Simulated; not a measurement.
Values are calculated unless marked as measured or tabulated.
All-electron atom: Tl+ in [Xe] 4f14 5d9 6s2 6d1 (not the ground configuration).

Code: a radial shooting solver on a logarithmic mesh with Libxc functionals. Model: Dirac Kohn-Sham, LDA (Slater exchange, Perdew-Wang correlation), spin-unpolarised, spherical densities, finite nucleus; open shells are shared between the two j in proportion to 2j + 1; Fermi nuclear charge, rms radius 5.4759 fm.

Energy parts (Ry):
part                        energy
total                  -40542.9281
kinetic                 46925.0542
electron-nucleus      -102333.3755
Hartree                 15605.5817
exchange-correlation     -740.1886

Orbitals (lengths in bohr, moments of r in powers of bohr):
1s1/2: occ. 2; eigenvalue (Ry) -6275.470; <r^4> 3.770e-07; small-component weight 9.50e-02
2s1/2: occ. 2; eigenvalue (Ry) -1117.619; <r^4> 0.00005430; small-component weight 2.19e-02
2p1/2: occ. 2; eigenvalue (Ry) -1073.622; <r^4> 0.00003204; small-component weight 2.20e-02
2p3/2: occ. 4; eigenvalue (Ry) -921.9780; <r^4> 0.00005097; small-component weight 1.94e-02
3s1/2: occ. 2; eigenvalue (Ry) -267.6474; <r^4> 0.001966; small-component weight 7.34e-03
3p1/2: occ. 2; eigenvalue (Ry) -247.6564; <r^4> 0.001704; small-component weight 7.29e-03
3p3/2: occ. 4; eigenvalue (Ry) -213.9513; <r^4> 0.002398; small-component weight 6.54e-03
3d3/2: occ. 4; eigenvalue (Ry) -180.6746; <r^4> 0.001577; small-component weight 6.44e-03
3d5/2: occ. 6; eigenvalue (Ry) -173.4694; <r^4> 0.001747; small-component weight 6.23e-03
4s1/2: occ. 2; eigenvalue (Ry) -60.62406; <r^4> 0.04349; small-component weight 2.52e-03
4p1/2: occ. 2; eigenvalue (Ry) -51.99457; <r^4> 0.04597; small-component weight 2.43e-03
4p3/2: occ. 4; eigenvalue (Ry) -43.78085; <r^4> 0.06398; small-component weight 2.13e-03
4d3/2: occ. 4; eigenvalue (Ry) -29.62532; <r^4> 0.07463; small-component weight 1.93e-03
4d5/2: occ. 6; eigenvalue (Ry) -28.09238; <r^4> 0.08237; small-component weight 1.86e-03
5s1/2: occ. 2; eigenvalue (Ry) -10.81836; <r^4> 1.065; small-component weight 6.69e-04
4f5/2: occ. 6; eigenvalue (Ry) -9.79527; <r^4> 0.1331; small-component weight 1.49e-03
4f7/2: occ. 8; eigenvalue (Ry) -9.45673; <r^4> 0.1408; small-component weight 1.46e-03
5p1/2: occ. 2; eigenvalue (Ry) -7.89783; <r^4> 1.459; small-component weight 5.84e-04
5p3/2: occ. 4; eigenvalue (Ry) -6.38138; <r^4> 2.145; small-component weight 4.93e-04
5d3/2: occ. 3.6; eigenvalue (Ry) -2.36502; <r^4> 6.799; small-component weight 3.06e-04
5d5/2: occ. 5.4; eigenvalue (Ry) -2.19093; <r^4> 7.892; small-component weight 2.87e-04
6s1/2: occ. 2; eigenvalue (Ry) -1.59777; <r^4> 48.43; small-component weight 1.08e-04
6p1/2: occ. 0; eigenvalue (Ry) -1.00482; <r^4> 108.6; small-component weight 7.28e-05
6p3/2: occ. 0; eigenvalue (Ry) -0.85731; <r^4> 166.6; small-component weight 5.88e-05
7s1/2: occ. 0; eigenvalue (Ry) -0.42772; <r^4> 1735; small-component weight 1.97e-05
6d3/2: occ. 0.4; eigenvalue (Ry) -0.32563; <r^4> 1548; small-component weight 1.86e-05
6d5/2: occ. 0.6; eigenvalue (Ry) -0.31801; <r^4> 1682; small-component weight 1.80e-05

The highest occupied level is 6d5/2 at -4.327 eV. The configuration is held as typed, so some empty levels lie below it. The density falls to 0.001 e/bohr^3 at r = 4.56 bohr. Summed over all electrons, <r^2> = 78.89 bohr^2, which gives a Langevin (diamagnetic) susceptibility term of -62.5 x 10^-6 cm^3/mol.

Time and hardware: the run behind this took 0.21 s of wall time on one thread (processor not recorded).
